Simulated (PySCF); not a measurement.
# Fine-structure interval of Db(60+) by level of theory

Db(60+) [Kr] 4d9 [4d3/2^4 4d5/2^5, M_J = 5/2] → Db(60+) [Kr] 4d9 [4d3/2^3 4d5/2^6, M_J = 3/2], as a difference of total energies. All numbers are calculated (PySCF 2.14, the two-component X2C-1e Hamiltonian, in an even-tempered Gaussian basis (16 s from 11 bohr⁻², ratio 2.8; 14 p from 14 bohr⁻², ratio 2.8; 9 d from 14 bohr⁻², ratio 2.8; 3 f from 58 bohr⁻², ratio 3)). Correlated levels: [Ar] 3d10 frozen; the 88 highest virtual spinors dropped. "Screened" scales the spin-orbit matrix elements by Boettger's factors to mimic the two-electron term; Breit and QED terms are absent.

```tsv
method	fine-structure interval (cm⁻¹)
GHF (screened spin-orbit)	912610
GMP2 (screened spin-orbit)	913350
GHF (bare spin-orbit)	1010800
```
